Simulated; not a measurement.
`[SiH3][N]1C[NH][AlH]1`. Charge 0, multiplicity 1.

```xyz
12

Si    1.7612    0.4584   -0.5986
N     0.1881    0.2679    0.0338
C    -0.6402   -0.9409   -0.1282
N    -1.8522   -0.5596    0.5954
Al   -1.1454    1.0113    0.9743
H     2.2393    1.8123   -0.2117
H     2.7182   -0.5591   -0.0709
H     1.7986    0.3419   -2.0868
H    -0.1493   -1.8219    0.3119
H    -0.8352   -1.1505   -1.1906
H    -2.6098   -1.2129    0.6481
H    -1.4733    2.3532    1.7233
```

List the harmonic frequencies (cm⁻¹, unscaled) at PBE0-D4/def2-TZVP. (An estimate is asked.)

Computed: 85, 115, 165, 259, 360, 451, 479, 556, 598, 706, 718, 815, 930, 949, 973, 985, 1035, 1087, 1174, 1178, 1220, 1370, 1528, 1985, 2176, 2188, 2220, 2970, 2996, 3714.

Is this a minimum?

Yes, all 30 modes are real.

Give the ideal-gas thermochemistry at 298.15 K and 1 bar (rigid rotor, harmonic oscillator; point group Cs, symmetry number 1).

Zero-point energy 215.2 kJ/mol; H(298) − E = 236.6 kJ/mol; entropy 347.4 J/(mol·K), of which translation 166.6, rotation 112.8, vibration 68.0; G(298) − E = 133.0 kJ/mol. Modes under 100 cm⁻¹ are hindered rotations or soft bends, so the harmonic entropy is rough.

And at 400, 500, 600, 800 and 1000 K?


```tsv
T (K)	H − E (kJ/mol)	S (J/mol/K)	G − E (kJ/mol)
400	249.6	384.8	95.7
500	264.8	418.6	55.5
600	281.9	449.8	12.1
800	320.7	505.4	-83.6
1000	363.8	553.3	-189.6
```

Wall-clock times of runs on this molecule (12 atoms): PBE0-D4/def2-TZVP relaxation, 33 s; PBE0-D4/def2-TZVP vibrational analysis, 3.5 min. They ran on 4 threads of Arm Neoverse V1. The hosts were shared, and the program was a development build.
